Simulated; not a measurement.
Task: Charge is removed step by step from the 3p down level of Bh4+, starting from [Ne] 3s2 3p(up 3, down 3) 3d10 4s2 4p6 4d10 4f14 5s2 5p6 5d10 5f14 6s2 6p6 6d3. Level of theory: scalar-relativistic Kohn-Sham, SCAN, spin-polarised, spherical densities, finite nucleus; open shells are filled with parallel spins first (spin-orbit coupling, left out, can overturn this in heavy ions); meta-GGA in the generalised Kohn-Sham scheme; Fermi nuclear charge, rms radius 5.97 fm (estimated from 0.836 A^(1/3) + 0.57 fm) (a radial shooting solver on a logarithmic mesh with Libxc functionals). At the starting occupation the eigenvalue is -6964.8 eV. Estimate the energy to remove one whole electron from this level, the eigenvalue at the end, and how far E(n) bends from a straight line.

Result: Delta-SCF 6996.9 eV; final eigenvalue -7068.5 eV; the deviation from the straight line is -13.049 eV at 0.5 electron removed, the largest on the grid computed. Slater's transition state (half an electron removed) gives 7016.7 eV. Integrating minus the eigenvalue over the occupation (Janak's theorem) gives 7016.7 eV. In this scalar-relativistic scheme the density is built from large components alone, so the theorem holds only approximately. The mean slope of the eigenvalue, de/dn, is 104 eV per electron.

Timing: 11 timed runs behind this needed 0.28 to 0.32 s of wall time each (median 0.29 s), on one thread (processor not recorded).
